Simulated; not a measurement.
A set of 12 reactions (hydrogenolysis), with CCSD(T)/CBS values in kJ/mol:

```json
{"reaction": "`O/C=N/[CH2][AlH2]` + H₂ → `[CH3][AlH2]` + `N=CO`", "ΔE": "-100.5"}
{"reaction": "`NCC[CH2][AlH2]` + H₂ → `CCCN` + `[AlH3]`", "ΔE": "-29.1"}
{"reaction": "`[AlH2][CH2][SiH3]` + H₂ → `[CH3][AlH2]` + SiH₄", "ΔE": "-8.9"}
{"reaction": "`CO[SiH](O)[SiH](O)O` + H₂ → `CO[SiH](O)[SiH2]O` + H₂O", "ΔE": "84.0"}
{"reaction": "`NC=C=C(F)F` + H₂ → `NC=C=CF` + H–F", "ΔE": "-92.4"}
{"reaction": "`[SiH3][SiH2]B[CH]([GaH2])[GeH3]` + H₂ → `[GaH2][CH2][GeH3]` + `B[SiH2][SiH3]`", "ΔE": "58.3"}
{"reaction": "`C=C=C[SiH2]C` + H₂ → `C=C=C[SiH3]` + CH₄", "ΔE": "-21.9"}
{"reaction": "`N/C=N/[SiH2]N` + H₂ → `C=N[SiH2]N` + NH₃", "ΔE": "-5.0"}
{"reaction": "`CC(=O)CC(=O)CC(C)C` + H₂ → `CC(=O)CC(C)=O` + `CCC`", "ΔE": "-52.4"}
{"reaction": "`C[Si]S` + H₂ → `[SiH]S` + CH₄", "ΔE": "-26.8"}
{"reaction": "`[OH][Sb]([F])[F]` + H₂ → `[F][SbH][F]` + H₂O", "ΔE": "54.1"}
{"reaction": "`C[O][GeH]([CH3])[SeH]` + H₂ → `C[O][GeH2][CH3]` + H₂Se", "ΔE": "52.6"}
```

Gas-phase electronic energies from the program, PBE0-D4/def2-TZVP geometries. CCSD(T)/CBS is the MP2 limit (def2-TZVPP, def2-QZVPP) plus CCSD(T) − MP2 in def2-TZVPP, frozen cores. This one scheme is used for every species. Double bonds are as drawn, so ΔE can hold a change between cis and trans. DFT in def2-TZVPP. B3LYP here is the variant with VWN-RPA as its local correlation; programs differ in this. def2 core potentials past Kr. For Ga, Ge, Sb, Se outer-core shells are correlated without core-valence functions, which leaves a few kJ/mol of doubt a bond. Scalar relativity is left out up to krypton. Each species was taken in one conformer, which may not be the lowest. Close contacts that the SMILES don't draw, and that count in the energies: H···Ga 1.97 Å in `[SiH3][SiH2]B[CH]([GaH2])[GeH3]`.

**Question.** Give the mean, mean absolute and largest difference (level minus CCSD(T)/CBS, kJ/mol) for: PBE-D4, r2SCAN-D4, B3LYP-D4, ωB97X-V, ωB97M-V, B2PLYP, B3LYP, SCS-MP2/def2-TZVPP, CCSD/def2-TZVPP, CCSD(T)/def2-TZVPP, MP2/def2-QZVPP, HF/CBS(def2), MP2/CBS(def2), CCSD/CBS(def2). (An estimate is asked.)

**Answer.** Computed: 
| level | mean | mean absolute | largest |
| --- | --- | --- | --- |
| PBE-D4 | 6.3 | 7.4 | 24.5 |
| r2SCAN-D4 | 5.8 | 6.6 | 26.3 |
| B3LYP-D4 | 0.1 | 5.9 | 17.0 |
| ωB97X-V | -1.0 | 6.0 | 19.5 |
| ωB97M-V | 0.9 | 4.0 | 17.1 |
| B2PLYP | -5.7 | 8.8 | -29.6 |
| B3LYP | -11.6 | 15.2 | -51.3 |
| SCS-MP2/def2-TZVPP | -1.9 | 3.3 | -11.7 |
| CCSD/def2-TZVPP | -7.5 | 7.8 | -18.1 |
| CCSD(T)/def2-TZVPP | -1.7 | 2.7 | 5.9 |
| MP2/def2-QZVPP | 6.0 | 6.0 | 10.0 |
| HF/CBS(def2) | -27.2 | 27.5 | -95.4 |
| MP2/CBS(def2) | 6.7 | 7.1 | 11.4 |
| CCSD/CBS(def2) | -5.8 | 5.8 | -15.9 |

The largest T1 diagnostic in the set is 0.016, for `[SiH]S` (customary mark 0.02).

CCSD(T)/CBS is a level of theory with its own doubt, and the functionals carry their triple-zeta basis error, so these figures describe this set and don't rank the functionals.

Wall-clock times of runs on species here (2 to 24 atoms): PBE-D4/def2-TZVPP single point (34 runs), 0.1 to 12 s each on 2 to 5 threads, plus one NVIDIA H100 GPU for 6 of the runs; B3LYP-D4/def2-TZVPP single point (34 runs), 0.1 to 13 s each on 2 to 5 threads, plus one NVIDIA H100 GPU for 6 of the runs; B97M-V/def2-TZVPP single point (24 runs), 0.15 to 13 s each on 2 to 5 threads, plus one NVIDIA H100 GPU for 2 of the runs; wB97M-V/def2-TZVPP single point (34 runs), 0.15 to 23 s each on 2 to 5 threads, plus one NVIDIA H100 GPU for 6 of the runs; MP2/def2-QZVPP single point (22 runs), 4.3 to 39 s each on 2 to 5 threads, plus one NVIDIA H100 GPU for 6 of the runs; PBE0-D4/def2-TZVP vibrational analysis (22 runs), 0.15 s to 2.7 min each on 2 to 4 threads. They ran on various AMD EPYC, Arm Neoverse and Intel Xeon processors (where recorded). Some hosts and some GPUs were shared, and the program was a development build.
